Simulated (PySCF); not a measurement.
All values below come from PBE-D3(BJ)/def2-TZVP // B3LYP-D3(BJ)/def2-TZVP (PySCF).

```python
import json, numpy as np
from pyscf import gto, dft
from fastk import lowrank_exchange
atoms = """
N      2.003840    -0.054290     0.021240
C      0.862450    -0.001550    -0.115650
C     -0.593520     0.013280    -0.302990
O     -1.252910     1.001930    -0.147780
H     -1.019870    -0.959370    -0.596710
"""
def scf(charge, spin, dm0=None):
    mol = gto.M(atom=atoms, basis='def2-tzvp', ecp={}, charge=charge, spin=spin, verbose=4, max_memory=1540)
    mf = dft.KS(mol, xc='pbe').density_fit(auxbasis="def2-universal-jkfit")
    mf.disp = 'd3bj'
    mf.grids.level = 3
    mf.conv_tol = 1e-8
    mf.max_cycle = 60
    mf.kernel(dm0)
    if not mf.converged:
        mf = mf.newton().run(mf.mo_coeff, mf.mo_occ).undo_soscf()
    return mf
mf = scf(0, 0)
lowrank_exchange(mf)  # same exchange matrices as the stock routine, built faster for response steps
e, occ = np.ravel(mf.mo_energy), np.ravel(mf.mo_occ)
ev = 27.211386245988
occupied, empty = np.sort(e[occ > 0]) * ev, np.sort(e[occ == 0]) * ev
print("highest occupied levels (eV):", np.round(occupied[-6:], 3))
print("lowest empty levels (eV):", np.round(empty[:6], 3))
res = dict(converged=bool(mf.converged), energy=mf.e_tot, dispersion=float(mf.get_dispersion()) if mf.do_disp() else 0.0, nlc=bool(mf.do_nlc()), nao=mf.mol.nao, cycles=mf.cycles,
           occupied=occupied[-8:].tolist(), empty=empty[:8].tolist(), dipole=mf.dip_moment().tolist(), s2=float(mf.spin_square()[0]),
           mulliken=mf.mulliken_pop(verbose=3)[1].tolist(), meta_lowdin=mf.mulliken_meta(verbose=3)[1].tolist())
mf.grids = dft.gen_grid.Grids(mf.mol).set(level=1).build()  # coarser grid for the response steps
for singlet, n in ((True, 6), (False, 3)):
    td = mf.TDA(); td.singlet = singlet; td.nstates = n; td.conv_tol = 1e-4; td.kernel(); td.analyze(verbose=3)
    res["singlets" if singlet else "triplets"] = dict(e=(td.e * ev).tolist(), converged=np.ravel(td.converged).tolist(), f=td.oscillator_strength().tolist() if singlet else None)
dm = mf.make_rdm1()
res["vertical"] = []
for charge, spin in [(1, 1)]:
    ion = scf(charge, spin, np.array([dm / 2, dm / 2]) if dm.ndim == 2 else dm.sum(0))
    res["vertical"].append(dict(charge=charge, spin=spin, energy=ion.e_tot, converged=bool(ion.converged), s2=float(ion.spin_square()[0]), homo=float(np.ravel(ion.mo_energy)[np.ravel(ion.mo_occ) > 0].max() * ev)))
json.dump(res, open("result.json", "w"))
```

Output (fastk is a local helper that only speeds up exchange builds; the second block of atomic charges is the meta-Löwdin one):

```
nuclear repulsion = 89.0544172060933
number of shells = 48
number of NR pGTOs = 192
number of NR cGTOs = 130
basis = def2-tzvp
ecp = {}

******** <class 'pyscf.df.df_jk.DFRKS'> ********
method = DFRKS
initial guess = minao
damping factor = 0
level_shift factor = 0
DIIS = <class 'pyscf.scf.diis.CDIIS'>
diis_start_cycle = 1
diis_space = 8
diis_damp = 0
SCF conv_tol = 1e-08
SCF conv_tol_grad = None
SCF max_cycles = 60
direct_scf = False
XC library pyscf.dft.libxc version 7.1.2
    S. Lehtola, C. Steigemann, M. J. T. Oliveira, and M. A. L. Marques,  SoftwareX 7, 1–5 (2018)
XC functionals = pbe
    J. P. Perdew, K. Burke, and M. Ernzerhof,  Phys. Rev. Lett. 77, 3865 (1996)
    J. P. Perdew, K. Burke, and M. Ernzerhof,  Phys. Rev. Lett. 78, 1396 (1997)
    J. P. Perdew, K. Burke, and M. Ernzerhof,  Phys. Rev. Lett. 77, 3865 (1996)
    J. P. Perdew, K. Burke, and M. Ernzerhof,  Phys. Rev. Lett. 78, 1396 (1997)
radial grids:
    Treutler-Ahlrichs [JCP 102, 346 (1995); DOI:10.1063/1.469408] (M4) radial grids

becke partition: Becke, JCP 88, 2547 (1988); DOI:10.1063/1.454033
grids dens level: 3
symmetrized grids: False
small_rho_cutoff = 0
Initial guess from minao.
tot grids = 66032
Calc dispersion correction with DFTD3.
Parameters: xc=pbe, version=d3bj, atm=False
init E= -207.06968059282
  HOMO = -0.339758989089137  LUMO = -0.165875950550035  gap/eV = 4.73160
cycle= 1 E= -206.445429322411  delta_E= 0.624  |g|= 0.867  |ddm|= 2.07
  HOMO = -0.134781233675444  LUMO = -0.065599923609021  gap/eV = 1.88252
cycle= 2 E= -205.179168762031  delta_E= 1.27  |g|= 2.58  |ddm|= 3.75
  HOMO = -0.268017218523074  LUMO = -0.14056329722326  gap/eV = 3.46820
cycle= 3 E= -206.585859978026  delta_E= -1.41  |g|= 0.144  |ddm|= 3.22
  HOMO = -0.276463534001806  LUMO = -0.159039659216258  gap/eV = 3.19527
cycle= 4 E= -206.589247674242  delta_E= -0.00339  |g|= 0.0914  |ddm|= 0.221
  HOMO = -0.275153093517964  LUMO = -0.154809671575823  gap/eV = 3.27471
cycle= 5 E= -206.591276614934  delta_E= -0.00203  |g|= 0.0185  |ddm|= 0.0845
  HOMO = -0.272874549631748  LUMO = -0.152887249672162  gap/eV = 3.26502
cycle= 6 E= -206.591330244895  delta_E= -5.36e-05  |g|= 0.0112  |ddm|= 0.0171
  HOMO = -0.273645444129357  LUMO = -0.153142735462993  gap/eV = 3.27905
cycle= 7 E= -206.591355998321  delta_E= -2.58e-05  |g|= 0.00444  |ddm|= 0.00944
  HOMO = -0.273834867216504  LUMO = -0.153389294310116  gap/eV = 3.27749
cycle= 8 E= -206.591360015124  delta_E= -4.02e-06  |g|= 0.000471  |ddm|= 0.00288
  HOMO = -0.273824559474448  LUMO = -0.153351050697747  gap/eV = 3.27825
cycle= 9 E= -206.591360061745  delta_E= -4.66e-08  |g|= 0.000132  |ddm|= 0.000636
  HOMO = -0.273824787987106  LUMO = -0.153351676033068  gap/eV = 3.27824
cycle= 10 E= -206.591360066039  delta_E= -4.29e-09  |g|= 2.1e-05  |ddm|= 0.000153
  HOMO = -0.273823018724954  LUMO = -0.153350336514528  gap/eV = 3.27823
Extra cycle  E= -206.591360065915  delta_E= 1.23e-10  |g|= 3.21e-05  |ddm|= 3.67e-05
converged SCF energy = -206.591360065915
highest occupied levels (eV): [-12.191 -11.57   -9.669  -9.39   -9.356  -7.451]
lowest empty levels (eV): [-4.173 -1.311  0.354  0.615  1.74   2.9  ]
Calc dispersion correction with DFTD3.
Parameters: xc=pbe, version=d3bj, atm=False
Dipole moment(X, Y, Z, Debye): -1.52816, -1.61752, -0.59598
 ** Mulliken atomic charges  **
charge of    0N =      0.08654
charge of    1C =     -0.22783
charge of    2C =      0.18308
charge of    3O =     -0.15759
charge of    4H =      0.11580
 ** Mulliken atomic charges  **
charge of    0N =     -0.13377
charge of    1C =      0.06510
charge of    2C =      0.24178
charge of    3O =     -0.29010
charge of    4H =      0.11699
tot grids = 23136

******** <class 'pyscf.tdscf.rks.TDA'> for <class 'pyscf.df.df_jk.DFRKS'> ********
nstates = 6 singlet
deg_eia_thresh = 1.000e-03
wfnsym = None
conv_tol = 0.0001
eigh lindep = 1e-12
eigh level_shift = 0
eigh max_cycle = 100

Excitation energies (eV)
[3.54484252 5.26194104 5.84382137 6.22844565 6.5068985  7.9175466 ]

** Singlet excitation energies and oscillator strengths **
Excited State   1:      3.54484 eV    349.76 nm  f=0.0004
Excited State   2:      5.26194 eV    235.62 nm  f=0.0000
Excited State   3:      5.84382 eV    212.16 nm  f=0.0062
Excited State   4:      6.22845 eV    199.06 nm  f=0.0241
Excited State   5:      6.50690 eV    190.54 nm  f=0.0936
Excited State   6:      7.91755 eV    156.59 nm  f=0.0526

******** <class 'pyscf.tdscf.rks.TDA'> for <class 'pyscf.df.df_jk.DFRKS'> ********
nstates = 3 triplet
deg_eia_thresh = 1.000e-03
wfnsym = None
conv_tol = 0.0001
eigh lindep = 1e-12
eigh level_shift = 0
eigh max_cycle = 100

Excitation energies (eV)
[2.88864478 4.53594728 4.94538681]

** Triplet excitation energies and oscillator strengths **
Excited State   1:      2.88864 eV    429.21 nm  f=0.0000
Excited State   2:      4.53595 eV    273.34 nm  f=0.0000
Excited State   3:      4.94539 eV    250.71 nm  f=0.0000

nuclear repulsion = 89.0544172060933
number of shells = 48
number of NR pGTOs = 192
number of NR cGTOs = 130
basis = def2-tzvp
ecp = {}

******** <class 'pyscf.df.df_jk.DFUKS'> ********
method = DFUKS
initial guess = minao
damping factor = 0
level_shift factor = 0
DIIS = <class 'pyscf.scf.diis.CDIIS'>
diis_start_cycle = 1
diis_space = 8
diis_damp = 0
SCF conv_tol = 1e-08
SCF conv_tol_grad = None
SCF max_cycles = 60
direct_scf = False
number electrons alpha = 14  beta = 13
XC library pyscf.dft.libxc version 7.1.2
    S. Lehtola, C. Steigemann, M. J. T. Oliveira, and M. A. L. Marques,  SoftwareX 7, 1–5 (2018)
XC functionals = pbe
    J. P. Perdew, K. Burke, and M. Ernzerhof,  Phys. Rev. Lett. 77, 3865 (1996)
    J. P. Perdew, K. Burke, and M. Ernzerhof,  Phys. Rev. Lett. 78, 1396 (1997)
    J. P. Perdew, K. Burke, and M. Ernzerhof,  Phys. Rev. Lett. 77, 3865 (1996)
    J. P. Perdew, K. Burke, and M. Ernzerhof,  Phys. Rev. Lett. 78, 1396 (1997)
radial grids:
    Treutler-Ahlrichs [JCP 102, 346 (1995); DOI:10.1063/1.469408] (M4) radial grids

becke partition: Becke, JCP 88, 2547 (1988); DOI:10.1063/1.454033
grids dens level: 3
symmetrized grids: False
small_rho_cutoff = 0
tot grids = 66032
Calc dispersion correction with DFTD3.
Parameters: xc=pbe, version=d3bj, atm=False
init E= -206.591360065915
  alpha nocc = 14  HOMO = -0.273824602430032  LUMO = -0.153352214568287
  beta  nocc = 13  HOMO = -0.343833098703168  LUMO = -0.273824602430032

WARN: HOMO -0.273824602430032 >= LUMO -0.273824602430032

cycle= 1 E= -206.070313589723  delta_E= 0.521  |g|= 0.443  |ddm|= 0.634
  alpha nocc = 14  HOMO = -0.5410527811508  LUMO = -0.504811663819211
  beta  nocc = 13  HOMO = -0.575482557536503  LUMO = -0.537449337650035
  HOMO = -0.541052781151  LUMO = -0.53744933765  gap/eV = 0.09805
cycle= 2 E= -204.390727195552  delta_E= 1.68  |g|= 1.81  |ddm|= 1.26
  alpha nocc = 14  HOMO = -0.658799786415538  LUMO = -0.466355508002714
  beta  nocc = 13  HOMO = -0.658660573260267  LUMO = -0.609369958688546
  HOMO = -0.65866057326  LUMO = -0.609369958689  gap/eV = 1.34127
cycle= 3 E= -206.040920618336  delta_E= -1.65  |g|= 0.543  |ddm|= 1.14
  alpha nocc = 14  HOMO = -0.615824181932721  LUMO = -0.45820589607586
  beta  nocc = 13  HOMO = -0.611199625169715  LUMO = -0.581972359840794
  HOMO = -0.61119962517  LUMO = -0.581972359841  gap/eV = 0.79531
cycle= 4 E= -206.085509543253  delta_E= -0.0446  |g|= 0.406  |ddm|= 0.544
  alpha nocc = 14  HOMO = -0.607407880113739  LUMO = -0.445027087755815
  beta  nocc = 13  HOMO = -0.602653042471876  LUMO = -0.571735686622524
  HOMO = -0.602653042472  LUMO = -0.571735686623  gap/eV = 0.84130
cycle= 5 E= -206.167611983038  delta_E= -0.0821  |g|= 0.0522  |ddm|= 0.307
  alpha nocc = 14  HOMO = -0.605068237411392  LUMO = -0.436372604588492
  beta  nocc = 13  HOMO = -0.60140322016053  LUMO = -0.566022441751013
  HOMO = -0.601403220161  LUMO = -0.566022441751  gap/eV = 0.96276
cycle= 6 E= -206.168297064354  delta_E= -0.000685  |g|= 0.0327  |ddm|= 0.0459
  alpha nocc = 14  HOMO = -0.603955798615222  LUMO = -0.439972565029503
  beta  nocc = 13  HOMO = -0.600717124950575  LUMO = -0.566752872160357
  HOMO = -0.600717124951  LUMO = -0.56675287216  gap/eV = 0.92421
cycle= 7 E= -206.168779696688  delta_E= -0.000483  |g|= 0.00378  |ddm|= 0.0223
  alpha nocc = 14  HOMO = -0.604670900797613  LUMO = -0.440102489127977
  beta  nocc = 13  HOMO = -0.601499702208492  LUMO = -0.566658036835939
  HOMO = -0.601499702208  LUMO = -0.566658036836  gap/eV = 0.94809
cycle= 8 E= -206.16872989143  delta_E= 4.98e-05  |g|= 0.0109  |ddm|= 0.0166
  alpha nocc = 14  HOMO = -0.604068003709072  LUMO = -0.440033546716045
  beta  nocc = 13  HOMO = -0.600922398821545  LUMO = -0.566594143813884
  HOMO = -0.600922398822  LUMO = -0.566594143814  gap/eV = 0.93412
cycle= 9 E= -206.168778201495  delta_E= -4.83e-05  |g|= 0.00573  |ddm|= 0.005
  alpha nocc = 14  HOMO = -0.604062657376896  LUMO = -0.440344375079412
  beta  nocc = 13  HOMO = -0.600957816558439  LUMO = -0.566805281210282
  HOMO = -0.600957816558  LUMO = -0.56680528121  gap/eV = 0.92934
cycle= 10 E= -206.168794792825  delta_E= -1.66e-05  |g|= 0.00136  |ddm|= 0.00342
  alpha nocc = 14  HOMO = -0.603909812620689  LUMO = -0.440345399763618
  beta  nocc = 13  HOMO = -0.600828171814059  LUMO = -0.566796075135848
  HOMO = -0.600828171814  LUMO = -0.566796075136  gap/eV = 0.92606
cycle= 11 E= -206.168795860478  delta_E= -1.07e-06  |g|= 0.000351  |ddm|= 0.00161
  alpha nocc = 14  HOMO = -0.603902328112084  LUMO = -0.44033074435221
  beta  nocc = 13  HOMO = -0.600826887647183  LUMO = -0.566781516296754
  HOMO = -0.600826887647  LUMO = -0.566781516297  gap/eV = 0.92642
cycle= 12 E= -206.168795943455  delta_E= -8.3e-08  |g|= 8.64e-05  |ddm|= 0.000422
  alpha nocc = 14  HOMO = -0.603912372456385  LUMO = -0.440346874188492
  beta  nocc = 13  HOMO = -0.600838699773583  LUMO = -0.566794514982114
  HOMO = -0.600838699774  LUMO = -0.566794514982  gap/eV = 0.92639
cycle= 13 E= -206.168795949897  delta_E= -6.44e-09  |g|= 5.21e-05  |ddm|= 0.000109
  alpha nocc = 14  HOMO = -0.603903097399849  LUMO = -0.440345110098185
  beta  nocc = 13  HOMO = -0.60083133316365  LUMO = -0.566787659534466
  HOMO = -0.600831333164  LUMO = -0.566787659534  gap/eV = 0.92638
Extra cycle  E= -206.168795939624  delta_E= 1.03e-08  |g|= 0.00017  |ddm|= 0.000116
converged SCF energy = -206.168795939624  <S^2> = 0.75414799  2S+1 = 2.0041437
```

Cost: roughly 40 core-seconds.
